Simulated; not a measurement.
The numbers below are computed, except where a source is named.
Sg3+, 103 electrons, occupied as [Rn] 5f14 6d(up 2.625, down 0.375) (fractional occupations, a model configuration). Code: a radial shooting solver on a logarithmic mesh with Libxc functionals. Model: scalar-relativistic Kohn-Sham, BLYP, spin-polarised, spherical densities, point nucleus.

Radial electron density D(r) = 4 pi r^2 rho(r):

| r (bohr) | D(r) (e/bohr) | spin D(r) |
|---|---|---|
| 0.001845 | 90.31 | -0.000220 |
| 0.002147 | 102.3 | -0.000244 |
| 0.0025 | 114.7 | -0.000268 |
| 0.00291 | 126.9 | -0.000289 |
| 0.003388 | 138.4 | -0.000309 |
| 0.003944 | 148.5 | -0.000325 |
| 0.004592 | 156.3 | -0.000339 |
| 0.005345 | 161.2 | -0.000355 |
| 0.006223 | 162.6 | -0.000377 |
| 0.007245 | 160.3 | -0.000414 |
| 0.008434 | 155.0 | -0.000477 |
| 0.009818 | 147.9 | -0.000575 |
| 0.01143 | 141.3 | -0.000705 |
| 0.01331 | 137.9 | -0.000830 |
| 0.01549 | 140.7 | -0.000849 |
| 0.01789 | 150.5 | -0.000579 |
| 0.02083 | 167.9 | 0.000376 |
| 0.02425 | 189.2 | 0.00260 |
| 0.02823 | 208.2 | 0.00689 |
| 0.03286 | 217.9 | 0.0141 |
| 0.03825 | 214.0 | 0.0248 |
| 0.04453 | 198.5 | 0.0388 |
| 0.05184 | 180.5 | 0.0540 |
| 0.06036 | 172.4 | 0.0661 |
| 0.07026 | 181.2 | 0.0692 |
| 0.0818 | 201.3 | 0.0579 |
| 0.09523 | 215.2 | 0.0320 |
| 0.1109 | 207.0 | 0.00146 |
| 0.1291 | 178.3 | -0.0142 |
| 0.1502 | 150.1 | 0.00343 |
| 0.1749 | 143.5 | 0.0529 |
| 0.202 | 155.8 | 0.0997 |
| 0.2352 | 164.7 | 0.105 |
| 0.2738 | 148.0 | 0.0540 |
| 0.3187 | 110.5 | 0.0000628 |
| 0.371 | 76.77 | 0.0252 |
| 0.4319 | 63.02 | 0.142 |
| 0.5028 | 63.35 | 0.246 |
| 0.5854 | 62.55 | 0.208 |
| 0.6815 | 54.05 | 0.0397 |
| 0.7933 | 41.76 | -0.0761 |
| 0.9236 | 30.93 | 0.0554 |
| 1.075 | 22.91 | 0.466 |
| 1.252 | 16.65 | 0.992 |
| 1.457 | 11.35 | 1.39 |
| 1.696 | 7.083 | 1.51 |
| 1.975 | 4.039 | 1.33 |
| 2.281 | 2.206 | 0.998 |
| 2.655 | 1.080 | 0.615 |
| 3.091 | 0.4786 | 0.311 |
| 3.598 | 0.1827 | 0.126 |
| 4.189 | 0.05660 | 0.0398 |
| 4.877 | 0.01336 | 0.00931 |
| 5.677 | 0.002273 | 0.00155 |
| 6.609 | 0.0002635 | 0.000174 |

D(r) has 5 maxima, at r = 0.00612, 0.0339, 0.0975, 0.233, 0.536 bohr, and minima at 0.0135, 0.0604, 0.168, 0.457 bohr, inside which lie 1.79, 10.62, 30.26, 63.09 electrons.

The calculation behind this took 0.42 s of wall time on one thread (processor not recorded).
